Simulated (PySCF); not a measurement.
PySCF input (TPSS/def2-TZVPD):

```python
from pyscf import gto, scf, dft

mol = gto.M(
    atom='''
    B    -1.25234979   -0.14763825   -0.37817777
    H    -1.98649362   -0.58966305    0.49743172
    H    -1.47951437    1.04092505   -0.60263653
    H    -1.38937100   -0.83116167   -1.38568259
    O     1.18648074    0.40034332    0.32488316
    C     0.27088034   -0.34744261    0.13045182
    ''',
    basis='def2-tzvpd',
    charge=-1,
    spin=1,
    verbose=4,
)

mf = dft.UKS(mol, xc='tpss').density_fit(auxbasis='def2-universal-jkfit')
mf.grids.level = 3
mf.conv_tol = 1e-9
mf.max_cycle = 100
mf.max_memory = 1500
mf.kernel()
if not mf.converged:
    mf = mf.newton()
    mf.kernel(mf.make_rdm1())
for _ in range(2):
    mo, _, stable, _ = mf.stability(return_status=True)
    if stable:
        break
    mf.kernel(mf.make_rdm1(mo, mf.mo_occ))
mf.analyze()
```

Output:

```
PySCF version 2.14.0

[INPUT] verbose = 4
[INPUT] num. atoms = 6
[INPUT] num. electrons = 23
[INPUT] charge = -1
[INPUT] spin (= nelec alpha-beta = 2S) = 1
[INPUT] symmetry False subgroup None
[INPUT] Mole.unit = angstrom
[INPUT] Symbol           X                Y                Z      unit          X                Y                Z       unit  Magmom
[INPUT]  1 B     -1.252349790000  -0.147638250000  -0.378177770000 AA   -2.366598115257  -0.278995858010  -0.714652411699 Bohr   0.0
[INPUT]  2 H     -1.986493620000  -0.589663050000   0.497431720000 AA   -3.753928889996  -1.114301670276   0.940009716471 Bohr   0.0
[INPUT]  3 H     -1.479514370000   1.040925050000  -0.602636530000 AA   -2.795876956658   1.967063260699  -1.138817994358 Bohr   0.0
[INPUT]  4 H     -1.389371000000  -0.831161670000  -1.385682590000 AA   -2.625530675413  -1.570667921536  -2.618560590678 Bohr   0.0
[INPUT]  5 O      1.186480740000   0.400343320000   0.324883160000 AA    2.242123650671   0.756539230599   0.613940194883 Bohr   0.0
[INPUT]  6 C      0.270880340000  -0.347442610000   0.130451820000 AA    0.511889655129  -0.656571376904   0.246518212251 Bohr   0.0

nuclear repulsion = 54.5372740104049
number of shells = 55
number of NR pGTOs = 192
number of NR cGTOs = 141
basis = def2-tzvpd
ecp = {}

******** <class 'pyscf.df.df_jk.DFUKS'> ********
method = DFUKS
initial guess = minao
damping factor = 0
level_shift factor = 0
DIIS = <class 'pyscf.scf.diis.CDIIS'>
diis_start_cycle = 1
diis_space = 8
diis_damp = 0
SCF conv_tol = 1e-09
SCF conv_tol_grad = None
SCF max_cycles = 100
direct_scf = False
number electrons alpha = 12  beta = 11
XC library pyscf.dft.libxc version 7.1.2
    S. Lehtola, C. Steigemann, M. J. T. Oliveira, and M. A. L. Marques,  SoftwareX 7, 1–5 (2018)
XC functionals = tpss
    J. Tao, J. P. Perdew, V. N. Staroverov, and G. E. Scuseria,  Phys. Rev. Lett. 91, 146401 (2003)
    J. P. Perdew, J. Tao, V. N. Staroverov, and G. E. Scuseria,  J. Chem. Phys. 120, 6898 (2004)
    J. Tao, J. P. Perdew, V. N. Staroverov, and G. E. Scuseria,  Phys. Rev. Lett. 91, 146401 (2003)
    J. P. Perdew, J. Tao, V. N. Staroverov, and G. E. Scuseria,  J. Chem. Phys. 120, 6898 (2004)
radial grids:
    Treutler-Ahlrichs [JCP 102, 346 (1995); DOI:10.1063/1.469408] (M4) radial grids

becke partition: Becke, JCP 88, 2547 (1988); DOI:10.1063/1.454033
pruning grids: <function nwchem_prune>
grids dens level: 3
symmetrized grids: False
atomic radii adjust function: <function treutler_atomic_radii_adjust>
small_rho_cutoff = 0
Set gradient conv threshold to 3.16228e-05
tot grids = 71672
init E= -140.037553229251
  alpha nocc = 12  HOMO = -0.160404431689173  LUMO = -0.108949912683425
  beta  nocc = 11  HOMO = -0.36766894718919  LUMO = -0.160404431689173

[...]
  beta  nocc = 11  HOMO = -0.0645471870016713  LUMO = 0.122538592625727
  HOMO = 0.0733369320198  LUMO = 0.122538592626  gap/eV = 1.33885
Extra cycle  E= -140.058344626295  delta_E= 1.64e-11  |g|= 1.2e-05  |ddm|= 0.000266
converged SCF energy = -140.058344626295  <S^2> = 0.75329979  2S+1 = 2.0032971
uhf_internal: lowest eigs of H = [0.30491343 0.31705661 0.33741396]
<class 'pyscf.df.df_jk.DFUKS'> wavefunction is stable in the internal stability analysis
**** SCF Summaries ****
Total Energy =                        -140.058344626295394
Nuclear Repulsion Energy =              54.537274010404936
One-electron Energy =                 -302.259423824243868
Two-electron Energy =                  107.663805187543545
Two-electron Coulomb Energy =          127.019523073207850
DFT Exchange-Correlation Energy =      -19.355717885664308
HOMO-LUMO gap [eV] =                     1.338845379571949
**** MO energy ****
                             alpha | beta                alpha | beta
MO #1   energy= -18.7175134180294  | -18.7107049247102  occ= 1 | 1
MO #2   energy= -9.84746078204737  | -9.83872210597928  occ= 1 | 1
MO #3   energy= -6.33239085002064  | -6.33026748951108  occ= 1 | 1
MO #4   energy= -0.802239760707995 | -0.791526541010771 occ= 1 | 1
MO #5   energy= -0.338722209788873 | -0.321912419744784 occ= 1 | 1
MO #6   energy= -0.245921721202436 | -0.237001508632922 occ= 1 | 1
MO #7   energy= -0.179353331470224 | -0.168329192056447 occ= 1 | 1
MO #8   energy= -0.174313900372009 | -0.146315034379505 occ= 1 | 1
MO #9   energy= -0.137600538214958 | -0.12533220929912  occ= 1 | 1
MO #10  energy= -0.076528998539175 | -0.0753455400685231 occ= 1 | 1
MO #11  energy= -0.0711237509166713 | -0.0645471870016713 occ= 1 | 1
MO #12  energy= 0.0733369320198349 | 0.122538592625727  occ= 1 | 0
MO #13  energy= 0.129730527422044  | 0.150469428057884  occ= 0 | 0
MO #14  energy= 0.145166808009558  | 0.158138698025036  occ= 0 | 0
MO #15  energy= 0.1526343885353    | 0.161658839700956  occ= 0 | 0
MO #16  energy= 0.187678660092537  | 0.198449342816877  occ= 0 | 0
MO #17  energy= 0.193766310965979  | 0.19953202756011   occ= 0 | 0
MO #18  energy= 0.206247715331318  | 0.210928299633426  occ= 0 | 0
MO #19  energy= 0.228075896157468  | 0.231580676377889  occ= 0 | 0
MO #20  energy= 0.228344252757864  | 0.231690088787736  occ= 0 | 0
MO #21  energy= 0.235113225811068  | 0.239480029296732  occ= 0 | 0
MO #22  energy= 0.235285619691404  | 0.242328233964314  occ= 0 | 0
MO #23  energy= 0.274654688409365  | 0.279072460185716  occ= 0 | 0
MO #24  energy= 0.279866238569312  | 0.286449482483074  occ= 0 | 0
MO #25  energy= 0.294605534142368  | 0.30347528129481   occ= 0 | 0
MO #26  energy= 0.304253574229406  | 0.308468996324775  occ= 0 | 0
MO #27  energy= 0.335196030933556  | 0.342385589491691  occ= 0 | 0
MO #28  energy= 0.357047275408181  | 0.363300437977024  occ= 0 | 0
MO #29  energy= 0.376574755933127  | 0.383048895711355  occ= 0 | 0
MO #30  energy= 0.385227605196069  | 0.390759004904292  occ= 0 | 0
MO #31  energy= 0.399709875301227  | 0.405617520715906  occ= 0 | 0
MO #32  energy= 0.400616071840816  | 0.407830624109378  occ= 0 | 0
MO #33  energy= 0.41592068706453   | 0.421254568754165  occ= 0 | 0
MO #34  energy= 0.434734479716501  | 0.435490155517279  occ= 0 | 0
MO #35  energy= 0.459259641369668  | 0.467254490273767  occ= 0 | 0
MO #36  energy= 0.46489410977328   | 0.468749376995235  occ= 0 | 0
MO #37  energy= 0.466941188600178  | 0.476433264290216  occ= 0 | 0
MO #38  energy= 0.481458621492563  | 0.487357821875051  occ= 0 | 0
MO #39  energy= 0.488882749639272  | 0.493336516740214  occ= 0 | 0
MO #40  energy= 0.499359553786672  | 0.501811453171449  occ= 0 | 0
MO #41  energy= 0.521276793693564  | 0.527103392327946  occ= 0 | 0
MO #42  energy= 0.526848658328539  | 0.534875896363143  occ= 0 | 0
MO #43  energy= 0.547051975206093  | 0.552527118249905  occ= 0 | 0
MO #44  energy= 0.558809377806505  | 0.564921582113329  occ= 0 | 0
MO #45  energy= 0.563364323745944  | 0.569372361864116  occ= 0 | 0
MO #46  energy= 0.573871067972141  | 0.576548743672533  occ= 0 | 0
MO #47  energy= 0.605872790283551  | 0.620098889493909  occ= 0 | 0
MO #48  energy= 0.61695433540041   | 0.624678216069369  occ= 0 | 0
MO #49  energy= 0.636609835154548  | 0.642789979263422  occ= 0 | 0
MO #50  energy= 0.657591951050939  | 0.663659408622241  occ= 0 | 0
MO #51  energy= 0.680998027320015  | 0.686131642520084  occ= 0 | 0
MO #52  energy= 0.684532102314539  | 0.69698731205621   occ= 0 | 0
MO #53  energy= 0.704368281803841  | 0.706963176813925  occ= 0 | 0
MO #54  energy= 0.720913493673535  | 0.728898519352059  occ= 0 | 0
MO #55  energy= 0.734440368968378  | 0.746689326739848  occ= 0 | 0
MO #56  energy= 0.761536721145003  | 0.765544774908099  occ= 0 | 0
MO #57  energy= 0.79437362889464   | 0.799620979602395  occ= 0 | 0
MO #58  energy= 0.822266799490649  | 0.830125499807416  occ= 0 | 0
MO #59  energy= 0.857815538764384  | 0.865987739066156  occ= 0 | 0
MO #60  energy= 0.864508512465332  | 0.8713369557198    occ= 0 | 0
MO #61  energy= 0.927168784024484  | 0.938661868791677  occ= 0 | 0
MO #62  energy= 0.967091162124568  | 0.973390441084835  occ= 0 | 0
MO #63  energy= 0.992470343116233  | 0.997843632652348  occ= 0 | 0
MO #64  energy= 0.996952687861589  | 1.00107748816237   occ= 0 | 0
MO #65  energy= 1.03223849389861   | 1.03920360868861   occ= 0 | 0
MO #66  energy= 1.0520354540788    | 1.05506694148342   occ= 0 | 0
MO #67  energy= 1.1421393128396    | 1.15343693442788   occ= 0 | 0
MO #68  energy= 1.1427053047758    | 1.16232919757778   occ= 0 | 0
MO #69  energy= 1.17240134994987   | 1.18852069151302   occ= 0 | 0
MO #70  energy= 1.27278274694104   | 1.28022912454334   occ= 0 | 0
MO #71  energy= 1.29314383554303   | 1.2992042985265    occ= 0 | 0
MO #72  energy= 1.29799303176881   | 1.30263906814944   occ= 0 | 0
MO #73  energy= 1.3779892062594    | 1.38897864553669   occ= 0 | 0
MO #74  energy= 1.44528585430586   | 1.45371564710003   occ= 0 | 0
MO #75  energy= 1.47669283221593   | 1.48222488593878   occ= 0 | 0
MO #76  energy= 1.5135462967358    | 1.52828657442818   occ= 0 | 0
MO #77  energy= 1.55945046246851   | 1.57410706678136   occ= 0 | 0
MO #78  energy= 1.66572694211638   | 1.67071690102367   occ= 0 | 0
MO #79  energy= 1.7787324364355    | 1.79154824412537   occ= 0 | 0
MO #80  energy= 1.81799650693173   | 1.85714381723906   occ= 0 | 0
MO #81  energy= 1.87130127275443   | 1.88516748093736   occ= 0 | 0
MO #82  energy= 1.89630053985771   | 1.90996486903511   occ= 0 | 0
MO #83  energy= 1.93077126978525   | 1.93767866736488   occ= 0 | 0
MO #84  energy= 1.94713526879832   | 1.959958638576     occ= 0 | 0
MO #85  energy= 1.96073826771269   | 1.96933227515918   occ= 0 | 0
MO #86  energy= 2.07702068204491   | 2.08658100384704   occ= 0 | 0
MO #87  energy= 2.11702953998113   | 2.1272829749884    occ= 0 | 0
MO #88  energy= 2.1223125121594    | 2.13726444434163   occ= 0 | 0
MO #89  energy= 2.16723255227526   | 2.17377829750076   occ= 0 | 0
MO #90  energy= 2.16902633103016   | 2.17785507350123   occ= 0 | 0
MO #91  energy= 2.18968805625586   | 2.19968089815987   occ= 0 | 0
MO #92  energy= 2.20983441718446   | 2.22202416402252   occ= 0 | 0
MO #93  energy= 2.28434134441581   | 2.29329371032296   occ= 0 | 0
MO #94  energy= 2.29917601541404   | 2.30721050628598   occ= 0 | 0
MO #95  energy= 2.3882684720887    | 2.39989389705757   occ= 0 | 0
MO #96  energy= 2.45759540317989   | 2.46993672943018   occ= 0 | 0
MO #97  energy= 2.48744903902866   | 2.49536487862029   occ= 0 | 0
MO #98  energy= 2.53467687389751   | 2.54106317414248   occ= 0 | 0
MO #99  energy= 2.54996531647804   | 2.56532115654517   occ= 0 | 0
MO #100 energy= 2.60873486701449   | 2.61933160079012   occ= 0 | 0
MO #101 energy= 2.73635175743681   | 2.7555221745401    occ= 0 | 0
MO #102 energy= 2.79167672119974   | 2.80258121188586   occ= 0 | 0
MO #103 energy= 2.79739043769049   | 2.8064780925949    occ= 0 | 0
MO #104 energy= 2.85819728006925   | 2.87162390095827   occ= 0 | 0
```
